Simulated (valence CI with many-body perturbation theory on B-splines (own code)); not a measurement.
Db⁵⁶⁺: E2, M1 decay

Calculated by configuration interaction combined with many-body perturbation theory (CI+MBPT): three valence electrons over a frozen Dirac-Fock core [Kr] 4d10, a basis of 8 s, 8 p, 9 d, 9 f, 6 g, 3 h, 2 i functions for each j, with the one-electron correlation potential Σ1 (screened to all orders), the two-electron term Σ2, the three-electron term Σ3, Breit, model QED; selected single and double excitations, second order for the rest, scaled by the run's own slope (own B-spline code, finite nucleus).

No measured spectrum was set against this ion. As an estimate, large intervals hold to a few tenths of a per cent, small ones and those within an open d or f shell to about a per cent. Core correlation moves these levels by up to 9700 cm⁻¹, and in measured spectra 5 to 20 % of such shifts remained as error; rates that hang on mixing are uncertain with them. Only levels of the ground parity were solved; by the run's estimate the other parity begins above the list, which can be wrong where configurations are misplaced. The start configuration was taken from a lighter ion of the sequence.

Lines 1 to 50 of 120 in falling wavelength, among levels below 1004400 cm⁻¹, chosen from the decays that carry over 1 % of a level's rate. Wavelengths and rates use the calculated energies. Electric multipoles are in the length gauge, E1 and E2 with the static RPA response of the core. S is in atomic units (e²a₀⁴ for E2 and M2, e²a₀⁶ for E3), for M1 in squared Bohr magnetons. Weak lines are less certain than strong ones. Lines between different terms over intervals too small for the method are left out, as are lines whose strength nearly cancels. The highest levels of a list are the least certain.

Levels are named by their leading jj configuration (3d3/2^4 stands for four electrons in 3d with j = 3/2), which in mixed levels can hold well under half, so a name can repeat and another be missing. Letters in brackets count levels of one name in rising energy.

```
λ vac (Å)                       Upper                       Lower  Type   A (s⁻¹)  S (a.u.)
     3490   (4f5/2^2 4f7/2) J=9/2 [b]  (4f5/2^2 4f7/2) J=11/2 [b]    M1  1.51e+02  2.38e+00
     2973      (4f5/2^2 4f7/2) J=15/2      (4f5/2^2 4f7/2) J=13/2    M1  2.74e+02  4.28e+00
     2081             (4f5/2^3) J=5/2             (4f5/2^3) J=3/2    M1  4.29e+01  8.60e-02
     1917   (4f5/2^2 4f7/2) J=9/2 [b]   (4f5/2^2 4f7/2) J=7/2 [b]    M1  1.51e+03  3.95e+00
     1767   (4f5/2^2 4f7/2) J=3/2 [b]   (4f5/2^2 4f7/2) J=3/2 [a]    M1  1.40e+03  1.15e+00
     1589  (4f5/2^2 4f7/2) J=11/2 [b]      (4f5/2^2 4f7/2) J=13/2    M1  3.83e+02  6.84e-01
     1548      (4f5/2^2 4f7/2) J=13/2  (4f5/2^2 4f7/2) J=11/2 [a]    M1  3.39e+03  6.52e+00
     1429      (4f5/2 4f7/2^2) J=17/2      (4f5/2 4f7/2^2) J=15/2    M1  1.72e+03  3.35e+00
     1423   (4f5/2 4f7/2^2) J=7/2 [c]   (4f5/2 4f7/2^2) J=5/2 [b]    M1  2.27e+03  1.94e+00
     1108  (4f5/2^2 4f7/2) J=11/2 [b]   (4f5/2^2 4f7/2) J=9/2 [a]    M1  1.00e+03  6.06e-01
    911.4  (4f5/2 4f7/2^2) J=13/2 [b]  (4f5/2 4f7/2^2) J=13/2 [a]    M1  1.60e+03  6.30e-01
    895.7   (4f5/2^2 4f7/2) J=7/2 [c]   (4f5/2^2 4f7/2) J=9/2 [b]    M1  2.16e+03  4.61e-01
    841.1   (4f5/2^2 4f7/2) J=9/2 [b]   (4f5/2^2 4f7/2) J=9/2 [a]    M1  1.83e+03  4.03e-01
    823.6             (4f5/2^3) J=5/2             (4f5/2^3) J=9/2    E2  3.13e+00  6.36e-03
    784.2  (4f5/2^2 4f7/2) J=11/2 [b]  (4f5/2^2 4f7/2) J=11/2 [a]    M1  1.02e+03  2.19e-01
    769.3   (4f5/2 4f7/2^2) J=9/2 [c]   (4f5/2 4f7/2^2) J=7/2 [a]    M1  2.66e+03  4.49e-01
    696.7   (4f5/2^2 4f7/2) J=7/2 [c]   (4f5/2^2 4f7/2) J=5/2 [b]    M1  1.51e+04  1.52e+00
    653.4   (4f5/2 4f7/2^2) J=7/2 [b]   (4f5/2^2 4f7/2) J=7/2 [c]    M1  4.06e+04  3.36e+00
    651.4   (4f5/2 4f7/2^2) J=5/2 [c]   (4f5/2 4f7/2^2) J=5/2 [b]    M1  9.71e+03  5.97e-01
    641.6   (4f5/2 4f7/2^2) J=7/2 [c]   (4f5/2 4f7/2^2) J=7/2 [a]    M1  6.38e+03  5.00e-01
    640.3   (4f5/2^2 4f7/2) J=9/2 [b]  (4f5/2^2 4f7/2) J=11/2 [a]    M1  3.55e+02  3.46e-02
    612.3            (4f7/2^3) J=15/2      (4f5/2 4f7/2^2) J=17/2    M1  6.42e+03  8.74e-01
    610.5   (4f5/2^2 4f7/2) J=7/2 [c]   (4f5/2^2 4f7/2) J=7/2 [b]    M1  1.16e+03  7.84e-02
    600.9   (4f5/2 4f7/2^2) J=5/2 [c]   (4f5/2 4f7/2^2) J=3/2 [b]    M1  2.70e+04  1.30e+00
    561.0   (4f5/2 4f7/2^2) J=9/2 [c]   (4f5/2^2 4f7/2) J=7/2 [c]    M1  1.08e+04  7.04e-01
    557.3   (4f5/2^2 4f7/2) J=5/2 [a]             (4f5/2^3) J=5/2    M1  1.79e+04  6.91e-01
    548.7   (4f5/2^2 4f7/2) J=3/2 [a]             (4f5/2^3) J=5/2    M1  1.13e+04  2.77e-01
    546.8   (4f5/2^2 4f7/2) J=7/2 [a]             (4f5/2^3) J=5/2    M1  5.26e+03  2.55e-01
    537.3  (4f5/2 4f7/2^2) J=11/2 [a]  (4f5/2^2 4f7/2) J=11/2 [b]    M1  1.40e+04  9.65e-01
    515.6   (4f5/2 4f7/2^2) J=9/2 [b]   (4f5/2^2 4f7/2) J=9/2 [b]    M1  6.85e+04  3.48e+00
    504.3   (4f5/2^2 4f7/2) J=7/2 [c]   (4f5/2^2 4f7/2) J=7/2 [a]    M1  2.09e+03  7.93e-02
    502.3  (4f5/2 4f7/2^2) J=13/2 [a]      (4f5/2^2 4f7/2) J=13/2    M1  5.12e+04  3.37e+00
    497.9   (4f5/2 4f7/2^2) J=3/2 [a]   (4f5/2^2 4f7/2) J=3/2 [b]    M1  8.10e+03  1.48e-01
    495.6   (4f5/2^2 4f7/2) J=7/2 [c]   (4f5/2^2 4f7/2) J=5/2 [a]    M1  1.50e+04  5.41e-01
    495.0   (4f5/2 4f7/2^2) J=3/2 [a]   (4f5/2^2 4f7/2) J=5/2 [b]    M1  2.55e+04  4.58e-01
    489.9   (4f5/2 4f7/2^2) J=7/2 [c]   (4f5/2^2 4f7/2) J=7/2 [c]    M1  4.53e+04  1.58e+00
    471.6   (4f5/2 4f7/2^2) J=7/2 [a]   (4f5/2^2 4f7/2) J=7/2 [b]    M1  3.37e+04  1.05e+00
    471.1  (4f5/2 4f7/2^2) J=11/2 [b]   (4f5/2^2 4f7/2) J=9/2 [b]    M1  5.07e+04  2.36e+00
    467.9      (4f5/2 4f7/2^2) J=15/2      (4f5/2^2 4f7/2) J=15/2    M1  1.22e+05  7.41e+00
    460.0   (4f5/2^2 4f7/2) J=7/2 [b]             (4f5/2^3) J=5/2    M1  2.43e+05  7.03e+00
    448.1   (4f5/2 4f7/2^2) J=5/2 [a]   (4f5/2^2 4f7/2) J=3/2 [b]    M1  2.80e+04  5.61e-01
    439.6   (4f5/2^2 4f7/2) J=5/2 [a]             (4f5/2^3) J=3/2    M1  1.87e+05  3.53e+00
    436.5             (4f7/2^3) J=9/2   (4f5/2 4f7/2^2) J=9/2 [b]    M1  3.26e+04  1.00e+00
    434.2   (4f5/2^2 4f7/2) J=3/2 [a]             (4f5/2^3) J=3/2    M1  1.80e+05  2.19e+00
    429.5   (4f5/2 4f7/2^2) J=9/2 [a]   (4f5/2^2 4f7/2) J=7/2 [a]    M1  1.08e+05  3.17e+00
    428.7            (4f7/2^3) J=15/2      (4f5/2 4f7/2^2) J=15/2    M1  1.57e+05  7.35e+00
    425.9  (4f5/2^2 4f7/2) J=11/2 [a]             (4f5/2^3) J=9/2    M1  3.70e+05  1.27e+01
    420.8   (4f5/2^2 4f7/2) J=5/2 [b]             (4f5/2^3) J=5/2    M1  1.41e+05  2.33e+00
    418.7   (4f5/2^2 4f7/2) J=3/2 [b]             (4f5/2^3) J=5/2    M1  8.00e+04  8.71e-01
    415.1  (4f5/2 4f7/2^2) J=11/2 [b]  (4f5/2^2 4f7/2) J=11/2 [b]    M1  1.52e+05  4.83e+00
```

Timing: the calculation behind this needed 75 s of wall time on one thread of Intel Xeon at 2.3 GHz. The host was shared, so the time is rough.
